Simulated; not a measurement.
The numbers below are computed, except where a source is named.
All-electron atom: the americium ion Am4+ in [Rn] 5f4 7s1 (not the ground configuration). Level of theory: scalar-relativistic Kohn-Sham, Wu-Cohen GGA, spin-polarised, spherical densities, finite nucleus; open shells are filled with parallel spins first (spin-orbit coupling, left out, can overturn this in heavy ions); Fermi nuclear charge, rms radius 5.9048 fm (a radial shooting solver on a logarithmic mesh with Libxc functionals).

X-ray form factor f0, the Fourier transform of the density (f0(0) = 91):

| sin(theta)/lambda (1/angstrom) | f0 (electrons) |
|---|---|
| 0.05 | 90.060 |
| 0.1 | 87.469 |
| 0.15 | 83.774 |
| 0.2 | 79.550 |
| 0.25 | 75.216 |
| 0.3 | 71.021 |
| 0.4 | 63.479 |
| 0.5 | 57.182 |
| 0.6 | 51.903 |
| 0.8 | 43.404 |
| 1 | 36.870 |
| 1.25 | 30.593 |
| 1.5 | 25.615 |
| 2 | 18.534 |

The calculation behind this took 0.34 s on one thread of Arm Neoverse V2. The host was shared, so the time is rough.
